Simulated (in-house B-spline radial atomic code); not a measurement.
# Ionising Cf7+ with different functionals

Computed with a radial B-spline atomic code at the basis-set limit: four-component Dirac-Coulomb Hamiltonian, Fermi nucleus of rms radius 5.84348 fm, spin-restricted, spherical fractional occupations for the functionals, and exact exchange of hybrids averaged over the configuration. The ionisation energy is the difference of two self-consistent energies, [Rn] 5f5 → [Rn] 5f4, without Breit or QED terms; ε is the level of the shell that loses the electron (mean over j). The electron is taken from both j subshells in proportion to 2j + 1, so the result is a j average, not the step between ground levels.

```
   method                    rung  ΔSCF (eV)  -ε(5f) (eV)
BHandHLYP           global hybrid     113.00       108.98
    B3LYP           global hybrid          ?            ?
CAM-B3LYP  range-separated hybrid          ?            ?
  LC-wPBE  range-separated hybrid     113.61       109.01
```

What does B3LYP give?

ΔSCF 113.50 eV, and -ε(5f) = 105.83 eV.

What does CAM-B3LYP give?

ΔSCF 113.41 eV, and -ε(5f) = 107.78 eV.

Among the functionals, which spreads more, the ΔSCF values or the orbital energies?

The orbital energies: ΔSCF values span about 0.62 eV and the orbital energies 3.18 eV; here energy differences depend much less on the functional than eigenvalues do.

How do they compare with the NIST value?

NIST lists 113 eV ± 2.1 (tabulated theory, ground level to ground level). Errors run from +0.10 to +0.71 eV; all lie within about twice that uncertainty, so the table can't rank the methods.

Cost: 4 timed runs behind this took 4.6 to 18 s of wall time each, on one thread (processor not recorded).
